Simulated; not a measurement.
**Molecular dynamics of CH$_{8}$ClNSi**

Input:

```yaml
crystal:
  periodic: [false, false, false]
  atoms:
    - { symbol: Si, position_ang: [-0.160111, -0.368977, -0.799694] }
    - { symbol: C, position_ang: [0.823658, -0.539193, 1.067914] }
    - { symbol: H, position_ang: [-1.17737, -1.411675, -0.790414] }
    - { symbol: H, position_ang: [1.040295, -0.817841, -1.531796] }
    - { symbol: "N", position_ang: [-0.477472, 1.194083, -1.326502] }
    - { symbol: H, position_ang: [-0.358345, -0.097369, 1.068925] }
    - { symbol: Cl, position_ang: [-2.002109, 0.515687, 1.314567] }
    - { symbol: H, position_ang: [1.056549, -1.589465, 0.895217] }
    - { symbol: H, position_ang: [1.65563, 0.113062, 0.810962] }
    - { symbol: H, position_ang: [0.652586, -0.43539, 2.142419] }
    - { symbol: H, position_ang: [0.153789, 1.686273, -1.925998] }
    - { symbol: H, position_ang: [-1.207102, 1.750905, -0.9256] }
basis:
  gaussian: { orbitals: def2-SVP }
hamiltonian:
  xc: hf
md:
  timestep: 0.5
  n_steps: 200
  ensemble: nve
  temperature: 300.0
  initial_velocities: maxwell_boltzmann
  seed: 11198
```

Launched with:

```bash
$ dft run input.yaml --threads 2 --pin off --max-ram 3072MiB --backend cpu --events-out ev --progress --plain --runs-dir out
```

It starts at the highest image of a converged band. Of that band: Neighbouring images differ by up to 1.8 eV, so the band resolves the path poorly. A vibrational analysis at the climbing image gives one clearly imaginary mode, 900i cm⁻¹: a first-order saddle point.

Output, in part (one step line in 7, the closing report, with atoms numbered from 0):

```
md step     0: t =     0.00 fs  T =   300.0 K  F+E_penalty+E_count = -22995.20524088 eV  E_kin = 0.387780 eV  conserved = -22994.81746089 eV  (38 SCF iters)
md step     7: t =     3.50 fs  T =   205.5 K  F+E_penalty+E_count = -22995.08205789 eV  E_kin = 0.265652 eV  conserved = -22994.81640566 eV  (26 SCF iters)
md step    14: t =     7.00 fs  T =   152.0 K  F+E_penalty+E_count = -22995.01261931 eV  E_kin = 0.196522 eV  conserved = -22994.81609770 eV  (26 SCF iters)
md step    21: t =    10.50 fs  T =   209.2 K  F+E_penalty+E_count = -22995.08643967 eV  E_kin = 0.270361 eV  conserved = -22994.81607890 eV  (33 SCF iters)
md step    28: t =    14.00 fs  T =   528.0 K  F+E_penalty+E_count = -22995.49843496 eV  E_kin = 0.682483 eV  conserved = -22994.81595231 eV  (33 SCF iters)
md step    35: t =    17.50 fs  T =   355.5 K  F+E_penalty+E_count = -22995.26947476 eV  E_kin = 0.459563 eV  conserved = -22994.80991209 eV  (31 SCF iters)
md step    42: t =    21.00 fs  T =   820.8 K  F+E_penalty+E_count = -22995.88096104 eV  E_kin = 1.060914 eV  conserved = -22994.82004701 eV  (32 SCF iters)
md step    49: t =    24.50 fs  T =   489.5 K  F+E_penalty+E_count = -22995.44725398 eV  E_kin = 0.632708 eV  conserved = -22994.81454602 eV  (34 SCF iters)
md step    56: t =    28.00 fs  T =  1046.6 K  F+E_penalty+E_count = -22996.18129186 eV  E_kin = 1.352863 eV  conserved = -22994.82842856 eV  (31 SCF iters)
md step    63: t =    31.50 fs  T =  1355.8 K  F+E_penalty+E_count = -22996.58047220 eV  E_kin = 1.752498 eV  conserved = -22994.82797468 eV  (31 SCF iters)
md step    70: t =    35.00 fs  T =   953.2 K  F+E_penalty+E_count = -22996.04702179 eV  E_kin = 1.232062 eV  conserved = -22994.81495929 eV  (37 SCF iters)
md step    77: t =    38.50 fs  T =  1505.5 K  F+E_penalty+E_count = -22996.77348574 eV  E_kin = 1.946057 eV  conserved = -22994.82742916 eV  (32 SCF iters)
md step    84: t =    42.00 fs  T =  1504.5 K  F+E_penalty+E_count = -22996.77208545 eV  E_kin = 1.944723 eV  conserved = -22994.82736215 eV  (36 SCF iters)
md step    91: t =    45.50 fs  T =  1091.6 K  F+E_penalty+E_count = -22996.22556359 eV  E_kin = 1.411016 eV  conserved = -22994.81454800 eV  (34 SCF iters)
md step    98: t =    49.00 fs  T =  1579.1 K  F+E_penalty+E_count = -22996.86337961 eV  E_kin = 2.041118 eV  conserved = -22994.82226162 eV  (36 SCF iters)
md step   105: t =    52.50 fs  T =  1348.2 K  F+E_penalty+E_count = -22996.56047745 eV  E_kin = 1.742668 eV  conserved = -22994.81780936 eV  (32 SCF iters)
md step   112: t =    56.00 fs  T =  1293.6 K  F+E_penalty+E_count = -22996.48810103 eV  E_kin = 1.672046 eV  conserved = -22994.81605551 eV  (34 SCF iters)
md step   119: t =    59.50 fs  T =  1418.3 K  F+E_penalty+E_count = -22996.65102794 eV  E_kin = 1.833243 eV  conserved = -22994.81778488 eV  (33 SCF iters)
md step   126: t =    63.00 fs  T =  1158.0 K  F+E_penalty+E_count = -22996.30403157 eV  E_kin = 1.496878 eV  conserved = -22994.80715311 eV  (32 SCF iters)
md step   133: t =    66.50 fs  T =  1397.9 K  F+E_penalty+E_count = -22996.62467598 eV  E_kin = 1.806934 eV  conserved = -22994.81774154 eV  (33 SCF iters)
md step   140: t =    70.00 fs  T =  1270.6 K  F+E_penalty+E_count = -22996.45804510 eV  E_kin = 1.642415 eV  conserved = -22994.81563020 eV  (33 SCF iters)
md step   147: t =    73.50 fs  T =  1406.3 K  F+E_penalty+E_count = -22996.63571480 eV  E_kin = 1.817721 eV  conserved = -22994.81799410 eV  (32 SCF iters)
md step   154: t =    77.00 fs  T =  1662.0 K  F+E_penalty+E_count = -22996.97067048 eV  E_kin = 2.148336 eV  conserved = -22994.82233437 eV  (32 SCF iters)
md step   161: t =    80.50 fs  T =  1198.1 K  F+E_penalty+E_count = -22996.36307707 eV  E_kin = 1.548668 eV  conserved = -22994.81440857 eV  (36 SCF iters)
md step   168: t =    84.00 fs  T =  1722.4 K  F+E_penalty+E_count = -22997.05441067 eV  E_kin = 2.226401 eV  conserved = -22994.82800970 eV  (31 SCF iters)
md step   175: t =    87.50 fs  T =  1725.3 K  F+E_penalty+E_count = -22997.05713243 eV  E_kin = 2.230158 eV  conserved = -22994.82697477 eV  (35 SCF iters)
md step   182: t =    91.00 fs  T =  1171.5 K  F+E_penalty+E_count = -22996.32857779 eV  E_kin = 1.514278 eV  conserved = -22994.81430003 eV  (33 SCF iters)
md step   189: t =    94.50 fs  T =  1760.1 K  F+E_penalty+E_count = -22997.10046881 eV  E_kin = 2.275166 eV  conserved = -22994.82530240 eV  (35 SCF iters)
md step   196: t =    98.00 fs  T =  1575.5 K  F+E_penalty+E_count = -22996.86040136 eV  E_kin = 2.036456 eV  conserved = -22994.82394535 eV  (35 SCF iters)
md step   200: t =   100.00 fs  T =  1582.8 K  F+E_penalty+E_count = -22996.86584358 eV  E_kin = 2.045942 eV  conserved = -22994.81990137 eV  (35 SCF iters)
Total energy: -22996.86584358 eV, -845.1192319160 hartree
Atom 0 at     0.383136    -0.635552    -1.183847 Å, force     0.789383    -0.577889    -0.938265 eV/Å
Atom 1 at     1.689964    -0.815115     0.110914 Å, force     1.878237    -0.406175     1.337750 eV/Å
Atom 2 at    -0.744187    -1.545254    -1.030467 Å, force    -0.369158    -0.470449     0.270774 eV/Å
Atom 3 at     1.001561    -0.911482    -2.523723 Å, force    -0.097895    -0.068384     0.225138 eV/Å
Atom 4 at    -0.078780     0.980934    -1.270950 Å, force    -0.229070     1.376376    -1.033488 eV/Å
Atom 5 at    -3.674718     1.385087     0.991880 Å, force     1.746932    -1.101521     2.342084 eV/Å
Atom 6 at    -2.888281     0.901426     2.029797 Å, force    -1.724187     1.103195    -2.381329 eV/Å
Atom 7 at     2.383937     0.057415     0.072623 Å, force    -0.643698    -0.432602    -0.118083 eV/Å
Atom 8 at     1.374580    -0.900756     1.157695 Å, force    -0.483662     0.347161    -0.154273 eV/Å
Atom 9 at     2.358642    -1.692554     0.034377 Å, force    -0.399199     0.135611    -0.513900 eV/Å
Atom 10 at    -0.031455     1.488450    -2.140660 Å, force    -0.015905    -0.236444     0.328770 eV/Å
Atom 11 at    -0.685642     1.428696    -0.637005 Å, force    -0.451780     0.331121     0.634823 eV/Å
Dipole moment:    -0.309285     0.303875    -0.129180 e Å
```

The run went to its last step. The conserved energy stayed within 1.1 meV per atom of its start (net change -0.2 meV per atom), so the integration is sound. The kinetic energy rose, since the run started high on the potential surface and went downhill. It ends in pieces (CH7NSi + ClH), so much of that is their flight and rotation, not heat. A run of 0.1 ps of so small a system gives no equilibrium averages. The orbitals stay closed-shell, which can raise the energy where a bond breaks towards radicals; this wasn't checked here.

Between its relaxed ends the band would form Si1–Cl7, C2–H6 and break Si1–C2, H6–Cl7. These pairs go: Si1–Cl7 2.94 → 4.84 Å, C2–H6 1.26 → 5.86 Å, Si1–C2 2.12 → 1.85 Å, H6–Cl7 1.77 → 1.39 Å. In the last frame they stand as before the step (other bonds may differ from the relaxed reactants and products). It ends as CH7NSi + ClH. Pairs count as bonded within 1.25 times the sum of covalent radii (0.12 Å more for H–H).

Last frame:

```xyz
12
Properties=species:S:1:pos:R:3
Si 0.383 -0.636 -1.184
C 1.690 -0.815 0.111
H -0.744 -1.545 -1.030
H 1.002 -0.911 -2.524
N -0.079 0.981 -1.271
H -3.675 1.385 0.992
Cl -2.888 0.901 2.030
H 2.384 0.057 0.073
H 1.375 -0.901 1.158
H 2.359 -1.693 0.034
H -0.032 1.488 -2.141
H -0.686 1.429 -0.637
```

Time of the run: 3.6 min on 2 threads of AMD EPYC 7B13 (Zen 3), with other jobs on the host, peak memory 0.23 GiB.
